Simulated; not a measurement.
C2H6Cl2SSi2, SMILES `C=C[SiH](Cl)S[SiH2]Cl`. Total charge 0; spin multiplicity 1. The structure was optimised at the PBE0-D4/def2-TZVP level. It is one conformer, not always the lowest.

```xyz
13

C     1.921   -0.826    0.061
C     1.301    0.251   -0.411
Si    0.285    1.401    0.615
Cl    0.321    0.766    2.569
S    -1.719    1.525   -0.114
Si   -2.113   -0.544   -0.398
Cl   -1.523   -1.197   -2.255
H     2.497   -1.482   -0.585
H     1.875   -1.097    1.111
H     1.367    0.474   -1.474
H     0.773    2.797    0.589
H    -1.406   -1.360    0.611
H    -3.579   -0.707   -0.320
```

**Question.** What is the dipole moment at r2SCAN/def2-TZVPP? (Estimate.)

**Answer.** The calculation gave: 1.19 D, with components (0.99, -0.63, -0.23) D in this frame, pointing from negative to positive charge.

**Question.** And with PBE, B3LYP, ωB97M-V? (Best estimate.)

**Answer.** Computed: PBE 1.13 D, B3LYP 1.14 D, ωB97M-V 1.18 D.

**Question.** Give the Mulliken charges with r2SCAN, B3LYP, PBE in def2-TZVPP. (An estimate is asked.)

**Answer.** The program gave:
| atom | r2SCAN | B3LYP | PBE |
| --- | --- | --- | --- |
| C1 | -0.10 | -0.16 | -0.13 |
| C2 | -0.26 | -0.23 | -0.19 |
| Si3 | 0.58 | 0.52 | 0.43 |
| Cl4 | -0.25 | -0.24 | -0.21 |
| S5 | -0.32 | -0.30 | -0.25 |
| Si6 | 0.50 | 0.47 | 0.40 |
| Cl7 | -0.25 | -0.24 | -0.21 |
| H8 | 0.09 | 0.12 | 0.11 |
| H9 | 0.09 | 0.11 | 0.09 |
| H10 | 0.09 | 0.11 | 0.10 |
| H11 | -0.07 | -0.06 | -0.05 |
| H12 | -0.06 | -0.04 | -0.04 |
| H13 | -0.06 | -0.04 | -0.04 |

B3LYP here is the variant with VWN-RPA as its local correlation; programs differ in this.

Wall-clock times of runs on this molecule (13 atoms): PBE0-D4/def2-TZVPP single point, 2 s; wB97M-V/def2-TZVPP single point, 3.7 s; PBE0-D4/def2-TZVP relaxation, 27 s. They ran on one NVIDIA H100 GPU, with 2 threads of AMD EPYC 7R13. The hosts and some GPUs were shared, and the program was a development build.
